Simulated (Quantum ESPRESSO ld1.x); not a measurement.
Values are calculated unless marked as measured or tabulated.
Au12+, 67 electrons, occupied as [Kr] 4d10 4f14 5s2 5p5 (the NIST ground configuration). Level of theory: scalar-relativistic Kohn-Sham, LDA (Slater exchange, VWN5 correlation), spin-polarised, spherical densities, point nucleus; open shells are filled with parallel spins first (ld1.x of Quantum ESPRESSO 7.5).

X-ray form factor f0, the Fourier transform of the density (f0(0) = 67):

| sin(theta)/lambda (1/angstrom) | f0 (electrons) |
|---|---|
| 0.05 | 66.712 |
| 0.1 | 65.863 |
| 0.15 | 64.500 |
| 0.2 | 62.694 |
| 0.25 | 60.534 |
| 0.3 | 58.116 |
| 0.4 | 52.880 |
| 0.5 | 47.617 |
| 0.6 | 42.724 |
| 0.8 | 34.549 |
| 1 | 28.338 |
| 1.25 | 22.699 |
| 1.5 | 18.908 |
| 2 | 14.702 |

Run time: the run behind this took 1.4 s (wall time) on one thread (processor not recorded).
